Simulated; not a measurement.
Reactions of C2H3NO, SMILES `COC#N`.

Isolated molecules relaxed with PBE0-D4/def2-TZVP; ΔE leaves out vibrations. CCSD(T)/CBS adds triple-zeta CCSD(T) − MP2 to the extrapolated MP2 energy (def2 sets, frozen cores). This one scheme is used for every species, atoms too. DFT in def2-TZVPP. No spin–orbit coupling; open shells (•) take unrestricted orbitals. Spin–orbit coupling would lower the free atoms: a little for C, O. One conformer a species, not always the lowest.

| reaction | CCSD(T)/CBS(def2) (kJ/mol) |
| --- | --- |
| `COC#N` → `NC#CO` | 120 |
| `COC#N` → `N=CC=O` | ? |
| `COC#N` → `C=NC=O` | -28 |
| `COC#N` → 2 C• + 3 H• + N• + O• | 2898 |
| `COC#N` + `FCN[SiH3]` → `C[SiH2]NCF` + `N#CO` | -86 |
| `COC#N` → `N=C=CO` | 64 |
| `COC#N` → `C1=NCO1` | 39 |
| `COC#N` → `N=C1CO1` | ? |
| `COC#N` → `[CH2]` (triplet) + `N#CO` | ? |
| `COC#N` → `NC=C=O` | 7 |

(1) Fill in the missing values. (Estimate.)

Largest T1 diagnostic: 0.016, for `C=NC=O`.

## Answers

(1) Computed: `COC#N` → `N=CC=O`: -20.8 kJ/mol; `COC#N` → `N=C1CO1`: +58.9 kJ/mol; `COC#N` → `[CH2]` (triplet) + `N#CO`: +395.8 kJ/mol.

Wall times of runs on species here (3 to 13 atoms): PBE0-D4/def2-TZVPP single point (12 runs), 0.5 to 3.6 s each on 2 to 4 threads; PBE0-D4/def2-TZVP vibrational analysis (11 runs), 1.9 s to 2.4 min each on 2 threads. They ran on various AMD EPYC, Arm Neoverse and Intel Xeon processors. The hosts were shared with other jobs. The program was a development build.
